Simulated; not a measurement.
Steps of a relaxation of C₂H₆F₂OSi, SMILES `CC(O)(F)[SiH2]F` with RKS PBE0-D4/def2-TZVP.

```sh
$ dft run in.yaml --threads 4 --pin off --events-out ev --progress --plain --max-ram 10444MiB
```

```yaml
crystal:
  periodic: [false, false, false]
  atoms:
    - {symbol: C, position_ang: [0.160074, -0.733906, 1.197440]}
    - {symbol: C, position_ang: [0.454274, -0.133844, -0.165126]}
    - {symbol: O, position_ang: [1.495590, 0.778273, -0.149840]}
    - {symbol: F, position_ang: [0.779903, -1.220036, -1.040287]}
    - {symbol: Si, position_ang: [-1.023285, 0.686607, -1.076022]}
    - {symbol: F, position_ang: [-1.643978, 1.884320, -0.136872]}
    - {symbol: H, position_ang: [1.072690, -1.238444, 1.584621]}
    - {symbol: H, position_ang: [-0.645930, -1.490644, 1.138460]}
    - {symbol: H, position_ang: [-0.144112, 0.059101, 1.908251]}
    - {symbol: H, position_ang: [2.210403, 0.422138, 0.417850]}
    - {symbol: H, position_ang: [-2.095816, -0.341280, -1.278609]}
    - {symbol: H, position_ang: [-0.542812, 1.272515, -2.365965]}
basis:
  gaussian: {orbitals: def2-TZVP}
hamiltonian: {xc: pbe0, dispersion: d4}
relax: {f_tol: 0.005, max_steps: 150}
```

Positions (Å) and forces (eV/Å) along the path, 8 of 8 steps:

```xyz
12
step=1 energy=-17523.1541 eV
C     0.160   -0.734    1.197    0.023   -0.138    0.159
C     0.454   -0.134   -0.165   -0.135   -0.014   -0.097
O     1.496    0.778   -0.150    0.264   -0.697    0.401
F     0.780   -1.220   -1.040    0.001    0.423    0.377
Si   -1.023    0.687   -1.076   -0.410    0.664    0.480
F    -1.644    1.884   -0.137    0.500   -0.956   -0.738
H     1.073   -1.238    1.585   -0.423    0.245   -0.169
H    -0.646   -1.491    1.138    0.391    0.381   -0.006
H    -0.144    0.059    1.908    0.158   -0.361   -0.367
H     2.210    0.422    0.418   -0.460    0.291   -0.402
H    -2.096   -0.341   -1.279    0.221    0.255    0.062
H    -0.543    1.273   -2.366   -0.131   -0.095    0.299
12
step=2 energy=-17523.2073 eV
C     0.160   -0.730    1.191   -0.050   -0.002    0.047
C     0.449   -0.131   -0.165    0.094   -0.139   -0.080
O     1.496    0.765   -0.146    0.039   -0.191    0.114
F     0.790   -1.216   -1.023   -0.037    0.177    0.124
Si   -1.022    0.681   -1.076   -0.273    0.542    0.444
F    -1.633    1.862   -0.140    0.306   -0.579   -0.449
H     1.063   -1.226    1.578   -0.125    0.082   -0.072
H    -0.637   -1.478    1.129    0.106    0.105    0.010
H    -0.143    0.058    1.890    0.036   -0.107   -0.085
H     2.200    0.413    0.419   -0.134    0.102   -0.125
H    -2.091   -0.330   -1.272    0.065    0.044    0.008
H    -0.556    1.275   -2.351   -0.027   -0.034    0.065
12
step=3 energy=-17523.2215 eV
C     0.152   -0.724    1.185    0.036   -0.004   -0.012
C     0.452   -0.136   -0.168   -0.054   -0.036   -0.136
O     1.495    0.762   -0.151   -0.012    0.001    0.003
F     0.795   -1.215   -1.022    0.001    0.031    0.074
Si   -1.018    0.680   -1.066   -0.014    0.058    0.056
F    -1.613    1.837   -0.133    0.004   -0.004   -0.004
H     1.049   -1.216    1.574    0.027   -0.026    0.036
H    -0.642   -1.468    1.122   -0.022   -0.019   -0.006
H    -0.152    0.062    1.878   -0.006    0.021    0.009
H     2.198    0.419    0.413    0.053    0.001    0.031
H    -2.080   -0.331   -1.261   -0.017   -0.027   -0.018
H    -0.559    1.276   -2.337    0.002    0.003   -0.033
12
step=4 energy=-17523.2222 eV
C     0.154   -0.725    1.185   -0.012    0.005    0.012
C     0.451   -0.137   -0.170    0.024   -0.068   -0.040
O     1.495    0.760   -0.151    0.010    0.019   -0.002
F     0.797   -1.218   -1.017   -0.010    0.029    0.019
Si   -1.019    0.683   -1.065   -0.007    0.002   -0.006
F    -1.613    1.838   -0.132   -0.001    0.012    0.014
H     1.051   -1.217    1.577    0.002    0.001   -0.002
H    -0.641   -1.469    1.122   -0.005   -0.005    0.002
H    -0.151    0.063    1.875   -0.004    0.003    0.008
H     2.198    0.418    0.416    0.005    0.005    0.002
H    -2.081   -0.330   -1.265   -0.002   -0.006   -0.003
H    -0.564    1.278   -2.340    0.002    0.002   -0.005
12
step=5 energy=-17523.2224 eV
C     0.153   -0.725    1.184   -0.007    0.004    0.009
C     0.452   -0.139   -0.172    0.005   -0.033   -0.012
O     1.496    0.759   -0.153    0.011    0.008    0.001
F     0.798   -1.219   -1.017   -0.001    0.011    0.007
Si   -1.019    0.683   -1.065    0.001   -0.005   -0.010
F    -1.611    1.837   -0.128   -0.001    0.005    0.007
H     1.050   -1.216    1.578   -0.002    0.003   -0.003
H    -0.641   -1.470    1.122    0.001    0.001    0.000
H    -0.153    0.064    1.873    0.000   -0.002    0.000
H     2.199    0.420    0.416   -0.004    0.004   -0.003
H    -2.081   -0.330   -1.265    0.000    0.003    0.000
H    -0.565    1.279   -2.339   -0.002    0.002    0.003
12
step=6 energy=-17523.2224 eV
C     0.153   -0.723    1.184    0.003    0.004    0.005
C     0.454   -0.144   -0.175    0.004   -0.028   -0.028
O     1.496    0.757   -0.158   -0.010    0.002    0.001
F     0.802   -1.226   -1.015   -0.009    0.019    0.021
Si   -1.019    0.681   -1.066    0.002   -0.003   -0.013
F    -1.605    1.829   -0.119   -0.008    0.015    0.012
H     1.049   -1.213    1.581   -0.003    0.003   -0.006
H    -0.641   -1.468    1.124   -0.002   -0.003    0.002
H    -0.153    0.068    1.870   -0.002   -0.002   -0.005
H     2.195    0.425    0.419    0.009    0.000    0.002
H    -2.086   -0.326   -1.274    0.010   -0.007    0.008
H    -0.568    1.285   -2.338    0.006    0.001    0.003
12
step=7 energy=-17523.2225 eV
C     0.152   -0.723    1.183    0.000    0.002    0.001
C     0.454   -0.145   -0.176   -0.002    0.001   -0.001
O     1.496    0.757   -0.158    0.001    0.001    0.001
F     0.802   -1.226   -1.015   -0.001    0.000    0.001
Si   -1.018    0.682   -1.066    0.004   -0.006    0.003
F    -1.605    1.830   -0.118   -0.002    0.002   -0.001
H     1.048   -1.212    1.582   -0.001    0.001   -0.001
H    -0.642   -1.469    1.124    0.000   -0.001    0.000
H    -0.156    0.069    1.868    0.000   -0.001   -0.002
H     2.196    0.424    0.417    0.002   -0.001   -0.001
H    -2.083   -0.328   -1.270    0.001    0.002   -0.002
H    -0.567    1.287   -2.337   -0.001    0.000    0.002
12
step=8 energy=-17523.2225 eV
C     0.151   -0.722    1.184   -0.001    0.000   -0.001
C     0.454   -0.145   -0.176    0.000   -0.002   -0.001
O     1.496    0.756   -0.159    0.001    0.001   -0.001
F     0.801   -1.227   -1.014    0.001    0.000    0.001
Si   -1.018    0.681   -1.065    0.002   -0.002    0.002
F    -1.607    1.827   -0.116   -0.004    0.002   -0.001
H     1.048   -1.210    1.583    0.000    0.000   -0.001
H    -0.642   -1.468    1.124    0.002    0.002    0.001
H    -0.157    0.071    1.868    0.000   -0.002   -0.002
H     2.198    0.422    0.414    0.000   -0.001    0.000
H    -2.081   -0.330   -1.274    0.000    0.002    0.000
H    -0.567    1.290   -2.335    0.000    0.000    0.001
```

Hardware: 4 threads of an Arm Neoverse V2 on a shared host. Wall time 33 s, peak host memory 0.66 GiB.
